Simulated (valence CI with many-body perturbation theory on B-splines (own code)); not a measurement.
# Rn⁶⁴⁺: calculated level list

Level of theory: configuration interaction combined with many-body perturbation theory (CI+MBPT): four valence electrons over a frozen Dirac-Fock core [Ar], radial functions for each j: 9 s, 9 p, 10 d, 8 f, 5 g, 3 h, 1 i, with the one-electron correlation potential Σ1 (screened to all orders), the two-electron term Σ2, the three-electron term Σ3, Breit, model QED; selected single and double excitations, second order for the rest (own B-spline code, finite nucleus).

No measured spectrum was set against this ion. As an estimate, large intervals hold to a few tenths of a per cent, small ones and those within an open d or f shell to about a per cent. The list stops below the first excitations out of the core. Only levels of the ground parity were solved; by the run's estimate the other parity begins above the list, which can be wrong where configurations are misplaced.

Levels 1 to 10 of 10, with energies above the lowest level, (3d3/2^4) J=0. "Leading %" is the weight of the configuration and term that name the level; weights of strongly mixed levels are sums over their largest components and can fall short. In the jj column 3d3/2^4 stands for four electrons in 3d with j = 3/2. Lifetimes count E1, E2, E3, M1 and M2 decay at the calculated energies, and are blank where another channel may lead or the interval is too uncertain; long ones can be off by a factor of two.

```tsv
No.	Configuration	Term	J	E (eV)	Leading %	g	Lifetime	Leading jj
1	3d4	3P	0	0.00	61			3d3/2^4 (100 %)
2	3d4	5D	1	137.59	53	1.485	31.8 ns	3d3/2^3 3d5/2 (100 %)
3	3d4	3F	4	151.08	27	1.045		3d3/2^3 3d5/2 (100 %)
4	3d4	5D	2	156.76	25	1.165	19.8 μs	3d3/2^3 3d5/2 (98 %)
5	3d4	3F	3	160.41	32	1.086		3d3/2^3 3d5/2 (99 %)
6	3d4	5D	2	285.00	60	1.324	19.3 ns	3d3/2^2 3d5/2^2 (99 %)
7	3d4	5D	0	285.63	68		14.6 ns	3d3/2^2 3d5/2^2 (99 %)
8	3d4	3H	4	288.42	40	1.125	31.4 ns	3d3/2^2 3d5/2^2 (100 %)
9	3d4	5D	3	291.32	48	1.186	32.1 ns	3d3/2^2 3d5/2^2 (98 %)
10	3d4	3H	5	294.44	66	1.074	67.4 ns	3d3/2^2 3d5/2^2 (100 %)
```

The ionisation energy to 3d3 2D_3/2 of the next ion comes out as 7284.3 eV (NIST: 7283 ± 24 eV (theoretical)). All 10 levels together are meant to be complete up to 295.57 eV.

Run time: the calculation behind this needed 88 s of wall time on one thread of Arm Neoverse V1. The host was shared with other jobs.
